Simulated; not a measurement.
`C[O][Ga]([OH])[O]C` + `CCC(=O)O` → `CCC(=O)OC` + `C[O][Ga]([OH])[OH]`  (substitution at a C–O bond)

Program: an electronic-structure code. Geometries: PBE0-D4/def2-TZVP. ΔE: electronic, gas phase. CCSD(T)/CBS adds triple-zeta CCSD(T) − MP2 to the extrapolated MP2 energy (def2 sets, frozen cores). Functionals use def2-TZVPP. For Ga outer-core shells are correlated without core-valence functions, which leaves a few kJ/mol of doubt a bond. Scalar relativity is left out up to krypton. Each species was taken in one conformer, which may not be the lowest.

`C[O][Ga]([OH])[O]C`:

```xyz
13

C    -0.396    0.148   -2.400
O    -0.588    0.054   -1.006
Ga    0.759    0.008    0.138
O     2.427    0.082   -0.464
O     0.424   -0.109    1.870
C    -0.890   -0.175    2.379
H    -0.842   -0.723   -2.891
H     0.659    0.200   -2.690
H    -0.898    1.045   -2.779
H     3.081    0.051    0.238
H    -1.048    0.645    3.088
H    -1.029   -1.120    2.915
H    -1.659   -0.107    1.602
```

`CCC(=O)O`:

```xyz
11

C     0.181    1.113    0.956
C    -0.313   -0.228    0.456
C     0.124   -0.528   -0.948
O     0.794    0.183   -1.646
O    -0.332   -1.724   -1.364
H    -0.187    1.924    0.328
H     1.270    1.159    0.942
H    -0.159    1.287    1.979
H     0.038   -1.051    1.088
H    -1.405   -0.293    0.478
H    -0.011   -1.842   -2.269
```

`CCC(=O)OC`:

```xyz
14

C    -1.631    0.507    1.524
C    -0.193    0.559    1.053
C     0.019   -0.139   -0.261
O    -0.833   -0.680   -0.913
O     1.306   -0.084   -0.634
C     1.607   -0.717   -1.872
H    -1.964   -0.523    1.654
H    -1.740    1.027    2.478
H    -2.298    0.975    0.799
H     0.488    0.104    1.780
H     0.156    1.590    0.935
H     2.676   -0.581   -2.024
H     1.361   -1.779   -1.832
H     1.045   -0.259   -2.686
```

`C[O][Ga]([OH])[OH]`:

Cartesian coordinates in Å:
```
C 1.295 1.111 -0.589
O -0.094 0.941 -0.402
Ga -0.785 -0.529 0.294
O 0.296 -1.849 0.781
O -2.541 -0.681 0.503
H 1.503 1.286 -1.650
H 1.636 1.986 -0.026
H 1.883 0.246 -0.264
H -0.170 -2.603 1.148
H -3.023 0.094 0.204
```

```tsv
level	ΔE (kcal/mol)
PBE0-D4	-4.0
r2SCAN	-4.5
HF/def2-TZVPP	-3.9
MP2/def2-TZVPP	-4.9
MP2/def2-QZVPP	-5.1
SCS-MP2/def2-QZVPP	-4.8
MP2/CBS(def2)	-5.2
CCSD/CBS(def2)	-4.7
```

(1) What does CCSD(T)/CBS give? (Best estimate.)

Largest T1 diagnostic among the species: 0.014.

Results:

(1) Computed: -4.9 kcal/mol. The listed levels differ from it by 0.9, 0.4, 1.0, 0.0, -0.2, 0.1, -0.3, 0.2 kcal/mol.

CCSD(T)/CBS has its own doubt, a few kJ/mol and more with outer-core shells, so smaller differences from it don't rank the levels.

Wall-clock times of runs on species here (10 to 14 atoms): PBE0-D4/def2-TZVPP single point (4 runs), 2 to 6.5 s each on 2 to 4 threads, plus one NVIDIA H100 GPU for one of the runs; CCSD(T)/def2-TZVPP single point (4 runs), 3.6 s to 2.1 min each on 2 to 4 threads, plus one NVIDIA H100 GPU for 3 of the runs; MP2/def2-QZVPP single point (4 runs), 4.6 to 19 s each on 2 to 4 threads, plus one NVIDIA H100 GPU for 3 of the runs; PBE0-D4/def2-TZVP relaxation (4 runs), 16 to 57 s each on 2 to 4 threads, plus one NVIDIA H100 GPU for 3 of the runs; PBE0-D4/def2-TZVP vibrational analysis (2 runs), 1.8 to 2.1 min each on 2 to 4 threads, plus one NVIDIA H100 GPU for one of the runs. They ran on AMD EPYC 7R13 or Arm Neoverse V1 (where recorded). Some hosts and some GPUs were shared, and the program was a development build.
